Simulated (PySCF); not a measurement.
An unknown shows these calculated signals:

1H NMR (500 MHz, computed): δ 3.23 (s, 12H).

13C{1H} NMR (computed): δ 120.3 (C), 50.3 (CH3).

[PySCF 2.14: geometry: PBE0-D3(BJ)/def2-SVP; shieldings: GIAO B97-2/pcSseg-1; one computed conformer; relativity neglected; one averaged value for each set of equivalent atoms; isolated molecule]

Chemical shifts δ = σref − σ; TMS for 1H (σ = 31.38 ppm), 13C (σ = 183.69 ppm), all at this level.

Problem. Which of these does the molecule contain: a methoxy group, a carboxylic acid, an ester, a C≡C triple bond?

Solution. 
- A methoxy group: yes (δC 50.3; δH 3.23 (s)).
- A carboxylic acid: no.
- An ester: no.
- A C≡C triple bond: no.

The data belong to `O(C(OC)(OC)OC)C`, C5H12O4; they needn't prove each group on their own.

Carbon signals by region: 1 in the sp2 and nitrile region (100–160 ppm), 1 at 50–100 ppm.

Shifts are as computed. Against solution values, carbons near 30 ppm lie about +1 ppm off and those near 130 ppm about +2 ppm. Of 1211 compounds with measured shifts, 218 miss one by over three times the rms of a fit or turn the order of signals round; such compounds aren't used in these exercises.

Timing: the B97-2/pcSseg-1 NMR shielding run behind this (21 atoms in its input) took 33 s of wall time on one thread (processor not recorded).
